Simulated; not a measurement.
Consider the formal exchange of groups at a Zn–Cl bond: `[SH][Zn][Cl]` + CH₃OH → `O[CH2][Zn][SH]` + HCl.

Isolated molecules relaxed with PBE0-D4/def2-TZVP; ΔE leaves out vibrations. CBS: MP2 limit from def2 TZ/QZ plus the TZ coupled-cluster correction, frozen cores. This one scheme is used for every species. DFT in def2-TZVPP. B3LYP here is the variant with VWN-RPA as its local correlation; programs differ in this. Scalar relativity is left out up to krypton. Each species was taken in one conformer, which may not be the lowest.

| level | ΔE (kcal/mol) | difference from CCSD(T)/CBS |
| --- | --- | --- |
| r2SCAN-D4 | 39.6 | -2.0 |
| B3LYP-D4 | 39.5 | -2.1 |
| r2SCAN | 39.7 | -1.9 |
| PBE0 | 40.2 | -1.4 |
| B3LYP | 40.0 | -1.6 |
| MP2/def2-TZVPP | 39.8 | -1.8 |
| SCS-MP2/def2-TZVPP | 40.8 | -0.8 |
| CCSD/def2-TZVPP | 41.1 | -0.5 |
| HF/def2-QZVPP | 51.3 | 9.7 |
| MP2/CBS(def2) | 41.7 | 0.1 |
| CCSD(T)/CBS | 41.6 | 0 |

Largest T1 diagnostic among the species: 0.014.

From PBE to PBE0 (25 % exact exchange), in def2-TZVPP and without D4, ΔE moves by +3.7 kcal/mol. In def2-TZVPP, CCSD(T) changes the Hartree–Fock value by −10.7 kcal/mol (the triples alone add −1.3 kcal/mol) and MP2 changes it by −10.7 kcal/mol.

CCSD(T)/CBS has its own doubt, a few kJ/mol, so smaller differences from it don't rank the levels.

Wall times of runs on species here (2 to 8 atoms): PBE0-D4/def2-TZVPP single point (4 runs), 0.2 to 3 s each on 2 to 4 threads; CCSD(T)/def2-QZVPP single point (2 runs), 0.95 to 87 s each on 2 threads. They ran on Arm Neoverse V1 or Arm Neoverse V2 (where recorded). Some hosts were shared, so the times are rough. The program was a development build.
